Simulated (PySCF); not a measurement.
Isomers of [C6H7OS]-.

All values: PBE0/pcSseg-1 (PySCF) at GFN2-xTB geometries, gas phase, one conformer each.

Question: Rank by the lowest IAO charge on any atom, lowest value first.
A. `Cc1csc([O-])c1C`
B. `[CH:1]#[C:2][C:3](=[S:4])[C:5]([CH3:6])([CH3:7])[O-:8]` (charge -1) with C2–C3–C5–C6 -53°
C. `[CH3:1][CH2:2][c:3]1[cH:4][cH:5][c:6]([S-:7])[o:8]1` (charge -1) with C1–C2–C3–C4 -95°

Answer: B (-0.748 e), A (-0.603 e), C (-0.549 e).

Question: Rank by LUMO energy, highest first.
A. `[CH3:1][CH2:2][c:3]1[cH:4][cH:5][c:6]([S-:7])[o:8]1` (charge -1) with C1–C2–C3–C4 -95°
B. `[CH:1]#[C:2][C:3](=[S:4])[C:5]([CH3:6])([CH3:7])[O-:8]` (charge -1) with C2–C3–C5–C6 -53°
C. `c1(C)c([O-])scc1C`
D. `[CH3:1][CH2:2][c:3]1[cH:4][cH:5][c:6]([O-:7])[s:8]1` (charge -1) with C1–C2–C3–C4 103°

Answer: C (5.06 eV), D (4.78 eV), A (4.49 eV), B (1.77 eV).

All values together:

| SMILES | HOMO (eV) | LUMO (eV) | lowest IAO charge (e) | highest IAO charge (e) | lowest Hirshfeld charge (e) | highest Hirshfeld charge (e) |
| --- | --- | --- | --- | --- | --- | --- |
| Cc1csc([O-])c1C | 0.06 | 5.06 | -0.603 (O) | +0.196 (C) | -0.403 (O) | +0.027 (C) |
| CCc1ccc([O-])s1 | -0.01 | 4.78 | -0.589 (O) | +0.213 (C) | -0.406 (O) | +0.030 (C) |
| CCc1ccc([S-])o1 | 0.11 | 4.49 | -0.549 (S) | +0.144 (H) | -0.570 (S) | +0.035 (H) |
| C#CC(=S)C(C)(C)[O-] | -0.66 | 1.77 | -0.748 (O) | +0.289 (C) | -0.468 (O) | +0.067 (H) |

Conformers: `[CH3:1][CH2:2][c:3]1[cH:4][cH:5][c:6]([O-:7])[s:8]1` (charge -1) with C1–C2–C3–C4 103°; `[CH3:1][CH2:2][c:3]1[cH:4][cH:5][c:6]([S-:7])[o:8]1` (charge -1) with C1–C2–C3–C4 -95°; `[CH:1]#[C:2][C:3](=[S:4])[C:5]([CH3:6])([CH3:7])[O-:8]` (charge -1) with C2–C3–C5–C6 -53°.

Timing: 4 timed runs behind this (PBE0/pcSseg-1 NMR shielding; inputs of 15 atoms) took 24 to 56 s of wall time each, on one thread of Arm Neoverse N1 or Arm Neoverse V1 (where recorded). Some hosts were shared, so the times are rough.
